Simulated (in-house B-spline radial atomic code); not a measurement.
Configurations of Hs+, with energies counted from [Rn] 5f14 6d5 7s2. Method: Dirac-Hartree-Fock, average of configuration, Fermi nucleus of rms radius 5.96664 fm. Calculated with a B-spline radial code for spherical atoms. Energies include first-order Breit, QED and recoil terms.

Occupations are held fixed; configurations that lie above the ionisation limit could autoionise.

```json
{"configuration": "[Rn] 5f14 6d6 7s1", "E - E(ref) (eV)": "1.2112", "highest orbital": "6d5/2", "its <r> (bohr)": "2.033"}
{"configuration": "[Rn] 5f14 6d5 7s1 11g1", "E - E(ref) (eV)": "17.093", "highest orbital": "11g7/2", "its <r> (bohr)": "85.7"}
{"configuration": "[Rn] 5f13 6d5 7s2 8s1", "E - E(ref) (eV)": "52.79", "highest orbital": "8s1/2", "its <r> (bohr)": "6.247"}
{"configuration": "[Xe] 4f14 5d10 5f14 6s2 6p5 6d5 7s2 9s1", "E - E(ref) (eV)": "65.214", "highest orbital": "9s1/2", "its <r> (bohr)": "11.39"}
{"configuration": "[Xe] 4f14 5d10 5f14 6s2 6p5 6d5 6f1 7s2", "E - E(ref) (eV)": "65.378", "highest orbital": "6f5/2", "its <r> (bohr)": "8.577"}
{"configuration": "[Xe] 4f14 5d10 5f14 6s2 6p5 6d5 7s2 10f1", "E - E(ref) (eV)": "67.984", "highest orbital": "10f5/2", "its <r> (bohr)": "43.83"}
{"configuration": "[Xe] 4f14 5d10 5f14 6s2 6p5 6d5 7s2 8g1", "E - E(ref) (eV)": "68.002", "highest orbital": "8g7/2", "its <r> (bohr)": "42.96"}
```

Q: Order these further configurations by energy, lowest first.
A. [Rn] 5f14 6d5 6f1 7s1
B. [Rn] 5f13 5g1 6d5 7s2
C. [Rn] 5f14 6d5 7s1 8p1
D. [Rn] 5f13 6d5 7s2 11g1
E. [Rn] 5f14 6d5 7s1 10f1

A: C (12.818 eV), A (14.082 eV), E (16.677 eV), B (57.421 eV), D (59.148 eV).

Q: How far above the reference does [Rn] 5f14 6d5 7s1 8g1 lie?

A: 16.692 eV; its least bound orbital is 8g7/2 with <r> = 42.96 bohr.

Q: How far above the reference does [Rn] 5f13 6d5 7s2 8p1 lie?

A: 54.713 eV; its least bound orbital is 8p3/2 with <r> = 8.507 bohr.

Q: How far above the reference does [Rn] 5f13 6d5 7s2 7p1 lie?

A: 48.064 eV; its least bound orbital is 7p3/2 with <r> = 3.791 bohr.

Run times: 16 timed runs behind this took 2.1 to 12 s of wall time each (median 2.6 s), on one thread (processor not recorded).
